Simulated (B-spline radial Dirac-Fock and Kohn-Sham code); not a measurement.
These are calculated numbers from a B-spline atomic structure program; the model is multi-electron Dirac-Fock with separately optimised hole states, Breit and Lamb-shift corrections added in first order. The model has no electron correlation.

**Question.** Identify the element and charge state from the binding energies below (tabulated ground configuration; the least bound level is included).

| level | binding energy (eV) |
| --- | --- |
| 1s | 55087.6 |
| 2s | 11704.0 |
| 2p1/2 | 11270.8 |
| 2p3/2 | 10518.4 |
| 3s | 4504.1 |
| 3p1/2 | 4327.4 |
| 3p3/2 | 4139.5 |

**Answer.** Tb⁴⁷⁺: Z = 65 with 18 electrons, [Ne] 3s2 3p6. The hydrogen-like estimate √(E/Ry) = 63.6 for the K level lies 1.4 below Z (screening lowers it, relativity raises it); the outermost level, at 4139.5 eV, fixes the charge.

**Question.** Identify the element and charge state from the binding energies below (tabulated ground configuration; the least bound level is included).

```
level  binding energy (eV)
    K             175697.7
   L1              40433.1
   L2              39440.2
   L3              31080.8
   M1              15116.2
   M2              14685.8
 M4,5              11722.3
```

**Answer.** Bh⁸²⁺: Z = 107 with 25 electrons, [Ar] 3d7. The hydrogen-like estimate √(E/Ry) = 113.6 for the K level lies 6.6 above Z (screening lowers it, relativity raises it); the outermost level, at 11722.3 eV, fixes the charge.

**Question.** An atom or ion in its tabulated ground configuration has these computed binding energies (the last is its least bound level). Which is it?

```csv
level,binding energy (eV)
K,172399.4
M1,12477.7
M3,9964.0
M4,9261.2
N2,5424.6
N3,4757.0
"N4,5",4353.4
```

**Answer.** Bh⁶²⁺: Z = 107 with 45 electrons, [Kr] 4d9. The hydrogen-like estimate √(E/Ry) = 112.6 for the K level lies 5.6 above Z (screening lowers it, relativity raises it); the outermost level, at 4353.4 eV, fixes the charge.

**Question.** Identify the element and charge state from the binding energies below (tabulated ground configuration; the least bound level is included).

```csv
level,binding energy (eV)
1s,15105.0
2s,2694.4
2p1/2,2499.6
3s,914.1
3p,836.9
```

**Answer.** Kr¹⁹⁺: Z = 36 with 17 electrons, [Ne] 3s2 3p5. The hydrogen-like estimate √(E/Ry) = 33.3 for the K level lies 2.7 below Z; the outermost level, at 836.9 eV, fixes the charge.

**Question.** Identify the element and charge state from the binding energies below (tabulated ground configuration; the least bound level is included).

| level | binding energy (eV) |
| --- | --- |
| L1 | 18944.6 |
| M1 | 4954.0 |
| M2 | 4622.0 |
| N2 | 1302.8 |
| O1 | 510.2 |
| O2 | 450.1 |
| O4,5 | 320.0 |

**Answer.** Fr¹⁵⁺: Z = 87 with 72 electrons, [Xe] 4f14 5d4.
